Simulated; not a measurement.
A barrier at the coupled-cluster level

Start structure (CH8BNO, singlet), relaxed at PBE0-D4/def2-TZVP:

```
12
angstrom
B -0.3681 -0.0108 0.9006
O 0.6566 0.8377 0.3874
C 0.4446 1.4332 -0.8553
H -0.2540 -0.2106 2.0927
H -1.5046 0.2475 0.5353
H 0.8590 -1.8233 0.4659
N -0.0896 -1.5386 0.2419
H -0.5276 1.9414 -0.9038
H 1.2326 2.1694 -1.0372
H 0.4792 0.7100 -1.6892
H -0.7356 -2.2182 0.6299
H -0.1924 -1.5379 -0.7679
```

The step: CH₅BO ([BH2][O][CH3]) + NH₃ → BNH₄ ([BH2][NH2]) + CH₄O ([CH3][OH]); bonds formed: O2–H6; dative contacts that become bonds: B1–N7; bonds broken: B1–O2, H6–N7. Computed with an electronic-structure code (basis: def2-TZVPP and def2-QZVPP); correlated methods freeze the cores. Extrapolation: Hartree–Fock as exp(−7.88 √X), correlation as X^−2.97. Energies below are by CCSD(T) at an estimated basis limit (MP2 extrapolated from triple and quadruple zeta, plus CCSD(T) − MP2 in triple zeta).

Task: What are the electronic barrier and the energy of the step, from the start structure to the end structure? (Judge from chemistry; the value comes from the calculation.)

Result: By the calculation: Barrier 98.2 kJ/mol; step energy 33.2 kJ/mol (uphill); reverse barrier, their difference, 65.0 kJ/mol. Barrier and step energy count from the start structure, the reverse barrier from the end structure.

The saddle point: One imaginary mode of 1218i cm⁻¹.
```tsv
pair	start (Å)	saddle (Å)	end (Å)
B1–N7	1.69	1.56	1.38
O2–H6	2.67	1.17	0.96
B1–O2	1.43	1.60	3.46
H6–N7	1.02	1.35	2.96
```

Zero-point energy (harmonic, PBE0-D4): ZPE is 273.5 kJ/mol at the start and 261.7 kJ/mol at the saddle, so the barrier goes from 98.2 to 86.3 kJ/mol.

First-order rate constant out of the start structure at 498 K by transition-state theory, with harmonic vibrational free energies alone and no tunnelling: ΔA‡ = 91.9 kJ/mol, so k = (kB T/h) exp(−ΔA‡/kB T) ≈ 10^3 s⁻¹ (an order of magnitude at best: rotation, the number of equivalent paths and anharmonicity are left out).

T1 diagnostic: at most 0.012.

Labels in which every atom is bracketed show which atoms are joined, not bond orders.

For scale, one of the runs: CCSD(T)/def2-TZVPP, 236 basis functions, launched by `dft run in.yaml --threads 4 --pin off --events-out ev --progress --plain --max-ram 9574MiB`. Time: 83 s of wall clock on 4 CPU threads of an Arm Neoverse V1; the host was shared. Peak host memory: 4.6 GiB.
